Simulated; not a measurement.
Two isomers of CH4ClFOSi: A = `CO[SiH](F)Cl`, B = `FC(Cl)O[SiH3]`.

Calculated with an electronic-structure code (gas phase, PBE0-D4/def2-TZVP geometries, no zero-point term in ΔE). CCSD(T)/CBS adds triple-zeta CCSD(T) − MP2 to the extrapolated MP2 energy (def2 sets, frozen cores). Functionals use def2-TZVPP. B3LYP here is the variant with VWN-RPA as its local correlation; programs differ in this. One conformer a species, not always the lowest.

Problem. Which is lower in electronic energy at CCSD(T)/CBS, and by how much? (An estimate is asked.)

Solution. The program gave: A, by 367.1 kJ/mol.

Problem. Give E(B) − E(A) in kJ/mol with CCSD(T)/def2-SVP, MP2/def2-TZVPP, B2PLYP, LDA (SPW92), ωB97M-V, HF/def2-TZVPP, B3LYP. (Best estimate.)

Solution. Computed: CCSD(T)/def2-SVP 322.3, MP2/def2-TZVPP 371.9, B2PLYP 361.0, LDA (SPW92) 328.4, ωB97M-V 356.2, HF/def2-TZVPP 370.7, B3LYP 352.8. None reverses the order clearly.

Problem. Does the order hold for the free energy at 298.15 K (harmonic terms from PBE0-D4)? (An estimate is asked.)

Solution. Computed: Yes: G(B) − G(A) = +352.8 kJ/mol, for one conformer each. Modes under 60 cm⁻¹, often nearly free rotors, make the harmonic entropy too high.

Largest T1 diagnostic: 0.012.

At CCSD(T), def2-SVP lies −44.8 kJ/mol from the extrapolated value and def2-TZVPP −8.5 kJ/mol. From BLYP to BHLYP (50 % exact exchange), in def2-TZVPP and without D4, E(B) − E(A) moves by +23.7 kJ/mol.

Wall-clock times of runs on species here (9 atoms): PBE0-D4/def2-TZVPP single point (2 runs), 1.3 to 2.3 s each; B97M-V/def2-TZVPP single point (2 runs), 3.4 to 6 s each; PBE0-D4/def2-TZVP relaxation (2 runs), 12 to 33 s each; PBE0-D4/def2-TZVP vibrational analysis (2 runs), 58 s to 2 min each. They ran on 4 threads of AMD EPYC 7B13 or Intel Xeon 6975P-C. The hosts were shared with other jobs. The program was a development build.
